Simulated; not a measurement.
The structure below was handed to an optimiser as a first guess. TiCl2, multiplicity 1.

```xyz
3

Ti     0.0339     0.0252    -0.4668
Cl     2.4845    -0.0406     0.2077
Cl    -2.5184     0.0154     0.2590
```
Charge 0, spin multiplicity 1.

Q: Describe the outcome of relaxing it with PBE/def2-TZVP, unrestricted as run.

A: After 9 energy evaluations the energy has fallen by 29.2 kcal/mol and the intended bonds are there, in a shape that is bent, 144°. The end point (C2v): minimum.

Final distances Ti1–Cl2 2.216 Å, Ti1–Cl3 2.216 Å; angles at Ti1 144°.

At this level the state lies 7.64 kcal/mol above the end found at multiplicity 3. With <S²> = 1.00, this M_S = 0 solution mixes singlet and triplet and is not a pure singlet. Bonds are judged by distance (1.2 times the sum of covalent radii, 1.32 for bridging hydrogen, 1.5 where pieces are held stiffly; atoms across a flat four-ring of two O, N, S or halogen bridges, and doubly bridged s-block atoms, are not joined).
